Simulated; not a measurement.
Reactions of `O[SiH](F)NBS`.

Computed with an electronic-structure code on PBE0-D4/def2-TZVP structures; ΔE is electronic, products minus reactants. CBS: MP2 limit from def2 TZ/QZ plus the TZ coupled-cluster correction, frozen cores. This one scheme is used for every species. Functionals use def2-TZVPP. For Se outer-core shells are correlated without core-valence functions, which leaves a few kJ/mol of doubt a bond. Scalar relativity is left out up to krypton. One conformer a species, not always the lowest.

```
                                                                         reaction  PBE-D4 (kJ/mol)  ωB97M-V (kJ/mol)  MP2/CBS(def2) (kJ/mol)
                                 `O[SiH](F)NBS` + H₂Se → `O[SiH](F)[SeH]` + `NBS`               -9                 2                      -3
                        `O[SiH](F)NBS` + `O[SiH2]F` → `O[SiH](F)O[SiH2]F` + `NBS`              -61               -67                     -67
                `O[SiH](F)NBS` + `OB(O)[SiH2]F` → `OB(O)BS` + `O[SiH](F)N[SiH2]F`               26                16                      12
                     `O[SiH](F)NBS` + `[AlH2][SH]` → `[AlH2][S]BS` + `N[SiH](O)F`               42                53                      42
                                       `O[SiH](F)NBS` + CH₄ → `O[SiH2]F` + `CNBS`              143               152                     156
`O[SiH](F)NBS` + `O[SiH2][SiH2]O[SiH3]` → `[SiH3]O[SiH2]BS` + `O[SiH2]N[SiH](O)F`               34                22                      18
```

(1) Give the CCSD(T)/CBS values in the same order. (Best estimate.)

Largest T1 diagnostic: 0.015, for `OB(O)BS`.

Results:

(1) Computed: 2, -68, 13, 47, 152, 20 kJ/mol.

Wall times of runs on species here (3 to 13 atoms): PBE-D4/def2-TZVPP single point (17 runs), 0.3 to 15 s each on 2 to 4 threads, plus one NVIDIA H100 GPU for 2 of the runs; PBE0-D4/def2-TZVP vibrational analysis (15 runs), 1.7 s to 4 min each on 2 to 4 threads. They ran on various AMD EPYC, Arm Neoverse and Intel Xeon processors (where recorded). Some hosts and some GPUs were shared, and the program was a development build.
